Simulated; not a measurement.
Values are calculated unless marked as measured or tabulated.
Neutral bohrium, 107 electrons, occupied as [Rn] 5f14 6d5 7s2. Code: a radial shooting solver on a logarithmic mesh with Libxc functionals. Model: Dirac Kohn-Sham, BLYP, spin-unpolarised, spherical densities, point nucleus; open shells are shared between the two j in proportion to 2j + 1; speed of light set to 205.554 atomic units (1.5 times the physical value, a model run).

Spin-orbit splittings of the eigenvalues, e(l+1/2) - e(l-1/2), with zeta = 2 splitting/(2l+1) and mean radii in bohr:

shell  occ.  splitting (eV)  zeta (eV)  <r> j=l-1/2  <r> j=l+1/2
2p        6            2748       1832      0.04344      0.04837
3p        6           648.9      432.6       0.1249       0.1335
3d       10           156.9      62.76       0.1146       0.1173
4p        6           180.7      120.5       0.2766       0.2924
4d       10           40.82      16.33       0.2842       0.2891
4f       14           12.63      3.609       0.2687       0.2710
5p        6           49.23      32.82       0.5701       0.6027
5d       10           9.642      3.857       0.6447       0.6562
5f       14           1.968     0.5622       0.8001       0.8091
6p        6           8.396      5.597        1.320        1.420
6d        5          0.7838     0.3135        2.064        2.144
7p        0          0.4164     0.2776        4.741        5.316

Time and hardware: the calculation behind this took 0.2 s (wall time) on one thread (processor not recorded).
